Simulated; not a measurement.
Values are calculated unless marked as measured or tabulated.
Neutral moscovium, 115 electrons, occupied as [Rn] 5f14 6d10 7s2 7p3 (a chosen configuration; the ground configuration is not known). Code: a radial shooting solver on a logarithmic mesh with Libxc functionals. Model: scalar-relativistic Kohn-Sham, r2SCAN, spin-polarised, spherical densities, finite nucleus; open shells are filled with parallel spins first (spin-orbit coupling, left out, can overturn this in heavy ions); meta-GGA in the generalised Kohn-Sham scheme; Fermi nuclear charge, rms radius 6.1 fm (estimated from 0.836 A^(1/3) + 0.57 fm).

X-ray form factor f0, the Fourier transform of the density (f0(0) = 115):

| sin(theta)/lambda (1/angstrom) | f0 (electrons) |
|---|---|
| 0.05 | 113.352 |
| 0.1 | 109.192 |
| 0.15 | 103.921 |
| 0.2 | 98.424 |
| 0.25 | 93.054 |
| 0.3 | 87.949 |
| 0.4 | 78.753 |
| 0.5 | 70.954 |
| 0.6 | 64.369 |
| 0.8 | 53.923 |
| 1 | 46.088 |
| 1.25 | 38.905 |
| 1.5 | 33.669 |
| 2 | 25.935 |

The run behind this needed 0.25 s on one thread (processor not recorded).
